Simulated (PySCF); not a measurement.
# Frontier levels across methods

Compound: C2H6GeSi.
Cartesian coordinates in Å at the PBE0-D3(BJ)/def2-SVP level; atoms count from 1:
```xyz
10
C2H6GeSi angstrom
C      2.0460   -1.8817    0.8592
C      1.5480   -0.8716    0.3994
Ge     0.6919    0.6767   -0.3039
Si    -1.6552    0.4366    0.0297
H      2.4937   -2.7723    1.2631
H      1.0445    0.7811   -1.7980
H      1.2489    1.9065    0.4341
H     -2.1204   -0.8314   -0.6075
H     -1.9485    0.3949    1.4936
H     -2.3795    1.5912   -0.5841
```

Basis pcSseg-2 throughout (PySCF), one geometry. Isolated species at its PBE0-D3(BJ)/def2-SVP geometry, gas phase. The calculation is non-relativistic, for germanium too.

How do the orbital energies, the gap and the dipole change with the method?

```
   method                    kind  HOMO (eV)  LUMO (eV)  gap (eV)  μ (D)  SCF cycles
    B97-2           global hybrid      -7.55      -0.16      7.39   0.28          12
     PBE0           global hybrid      -7.79      -0.14      7.65   0.27          12
 mPW1PW91           global hybrid      -7.81      -0.15      7.66   0.28          12
BHandHLYP           global hybrid      -8.76       0.76      9.52   0.30          11
CAM-B3LYP  range-separated hybrid      -9.06       0.85      9.91   0.31          11
  wB97X-D  range-separated hybrid      -9.58       1.58     11.16   0.27          12
  LC-wPBE  range-separated hybrid     -10.41       1.95     12.36   0.28          12
```

The HOMO spans 2.86 eV, from B97-2 down to LC-wPBE, and the gap runs from 7.39 eV (B97-2) to 12.36 eV (LC-wPBE). Over the methods B97-2 (21 %), PBE0 (25 %), mPW1PW91 (25 %), BHandHLYP (50 %), a straight line through the gap against the share of exact exchange rises by 0.74 eV for each 10 % (correlation coefficient 1.000). The dipole ranges from 0.27 D (wB97X-D) to 0.31 D (CAM-B3LYP). This basis has no diffuse functions.

The vertical ΔSCF ionisation energy at CAM-B3LYP/def2-SVPD is 9.86 eV; −ε(HOMO) comes closest to it with wB97X-D (9.58 eV).

Timing: 8 timed runs behind this (inputs of 10 atoms) took 31 to 82 s of wall time each (median 55 s), on one thread of Arm Neoverse N1 (where recorded). Among them: TDDFT CAM-B3LYP/def2-SVPD, 31 s; BHandHLYP/pcSseg-2 NMR shielding, 53 s; B97-2/pcSseg-2 NMR shielding, 55 s; PBE0/pcSseg-2 NMR shielding, 55 s; CAM-B3LYP/pcSseg-2 NMR shielding, 73 s; LC-wPBE/pcSseg-2 NMR shielding, 82 s. This isn't a like-for-like benchmark. Some hosts were shared with other jobs.
